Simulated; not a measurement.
Input for the program:
Input:
```yaml
crystal:
  periodic: [false, false, false]
  atoms:
    - {symbol: C, position_ang: [-1.36117832, -0.26974965, 0.13237859]}
    - {symbol: C, position_ang: [0.00579222, 0.10746035, -0.00938527]}
    - {symbol: O, position_ang: [0.41203326, 1.24989483, -0.13701374]}
    - {symbol: O, position_ang: [0.85181276, -0.94705890, 0.00975486]}
    - {symbol: H, position_ang: [-1.62384014, -1.30516767, 0.23952430]}
    - {symbol: H, position_ang: [-2.11821760, 0.49114534, 0.13041341]}
    - {symbol: H, position_ang: [1.76360616, -0.63492926, -0.08982650]}
basis:
  gaussian:
    orbitals: STO-3G
magnetization: {spin_polarized: true, initial_magnetization: 1}
correlation: {method: ccsd_t}
```

Estimate the MP2 correlation energy that the program with CCSD(T)/STO-3G returns for this input.

-0.1498 Eh

Predict the SCF-reference <S^2> from CCSD(T)/STO-3G.

1.017

What T1 diagnostic does CCSD(T)/STO-3G give?

0.036

Estimate the coupled-cluster correlation energy (without the perturbative part) that CCSD(T)/STO-3G returns for this input.

-0.2074 Eh

Give the number of basis functions at the level CCSD(T)/STO-3G.

23

What total energy does CCSD(T)/STO-3G give?

-224.3949 Eh
